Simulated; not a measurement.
`CO[SiH2][AlH2]` + `[SiH3]CB[AsH2]` → `[AlH2][SiH2]BC[SiH3]` + `CO[AsH2]`  (redistribution)

Program: an electronic-structure code. Geometries: PBE0-D4/def2-TZVP. ΔE: electronic, gas phase. CCSD(T)/CBS is the MP2 limit (def2-TZVPP, def2-QZVPP) plus CCSD(T) − MP2 in def2-TZVPP, frozen cores. Functionals use def2-TZVPP. B3LYP here is the variant with VWN-RPA as its local correlation; programs differ in this. For As outer-core shells are correlated without core-valence functions, which leaves a few kJ/mol of doubt a bond. Scalar relativity is left out up to krypton. Each species was taken in one conformer, which may not be the lowest.

| level | ΔE (kJ/mol) |
| --- | --- |
| B3LYP-D4 | 120.9 |
| ωB97X-V | 123.0 |
| B2PLYP | 126.9 |
| MP2/def2-TZVPP | 134.7 |

Task: What does CCSD(T)/CBS give? (An estimate is asked.)

Result: the program gave: +130.0 kJ/mol. The listed levels differ from it by -9.1, -7.0, -3.1, 4.7 kJ/mol.

Largest T1 diagnostic among the species: 0.014.

In def2-TZVPP, CCSD(T) changes the Hartree–Fock value by −17.8 kJ/mol (the triples alone add −4.3 kJ/mol) and MP2 changes it by −9.4 kJ/mol. From PBE to PBE0 (25 % exact exchange), in def2-TZVPP and without D4, ΔE moves by +11.5 kJ/mol.

CCSD(T)/CBS has its own doubt, a few kJ/mol and more with outer-core shells, so smaller differences from it don't rank the levels.

Wall times of runs on species here (8 to 15 atoms): PBE0-D4/def2-TZVPP single point (4 runs), 2.2 to 5 s each; CCSD(T)/def2-TZVPP single point (4 runs), 51 s to 17 min each. They ran on 2 to 4 threads of various Arm Neoverse and Intel Xeon processors (where recorded). Some hosts were shared, and the program was a development build.
